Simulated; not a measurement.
Species: Ru IV. Configuration: [Kr] 4d5. Calculated with a radial shooting solver on a logarithmic mesh with Libxc functionals: Dirac Kohn-Sham, LDA (Slater exchange, Perdew-Wang correlation), spin-unpolarised, spherical densities, finite nucleus; open shells are shared between the two j in proportion to 2j + 1; Fermi nuclear charge, rms radius 4.4809 fm.

Unscreened Slater integrals over Kohn-Sham orbitals (eV). Large and small components are both included. Empty in this configuration: 5s1/2.

| integral | value |
|---|---|
| F0(4d5/2,4d5/2) | 17.025 |
| F2(4d5/2,4d5/2) | 8.5676 |
| F4(4d5/2,4d5/2) | 5.6175 |
| F0(4d5/2,4d3/2) | 17.100 |
| F2(4d5/2,4d3/2) | 8.6036 |
| G2(4d5/2,4d3/2) | 8.6001 |
| G4(4d5/2,4d3/2) | 5.6390 |
| F0(4d5/2,4p3/2) | 19.015 |
| F2(4d5/2,4p3/2) | 9.3965 |
| G1(4d5/2,4p3/2) | 11.796 |
| G3(4d5/2,4p3/2) | 7.2122 |
| F0(4d5/2,4p1/2) | 19.194 |
| G3(4d5/2,4p1/2) | 7.1402 |
| F0(4d5/2,5s1/2) | 11.579 |
| G2(4d5/2,5s1/2) | 2.2087 |
| F0(4d3/2,4d3/2) | 17.176 |
| F2(4d3/2,4d3/2) | 8.6411 |
| F0(4d3/2,4p3/2) | 19.122 |
| F2(4d3/2,4p3/2) | 9.4757 |
| G1(4d3/2,4p3/2) | 11.923 |
| G3(4d3/2,4p3/2) | 7.2916 |
| F0(4d3/2,4p1/2) | 19.305 |
| G1(4d3/2,4p1/2) | 11.832 |
| F0(4d3/2,5s1/2) | 11.598 |
| G2(4d3/2,5s1/2) | 2.1630 |
| F0(4p3/2,4p3/2) | 21.913 |
| F2(4p3/2,4p3/2) | 11.498 |
| F0(4p3/2,4p1/2) | 22.197 |
| G2(4p3/2,4p1/2) | 11.618 |
| F0(4p3/2,5s1/2) | 12.067 |
| G1(4p3/2,5s1/2) | 0.98959 |
| F0(4p1/2,4p1/2) | 22.495 |
| F0(4p1/2,5s1/2) | 12.108 |
| G1(4p1/2,5s1/2) | 0.94872 |
| F0(5s1/2,5s1/2) | 9.7655 |

The run behind this needed 0.15 s on one thread (processor not recorded).
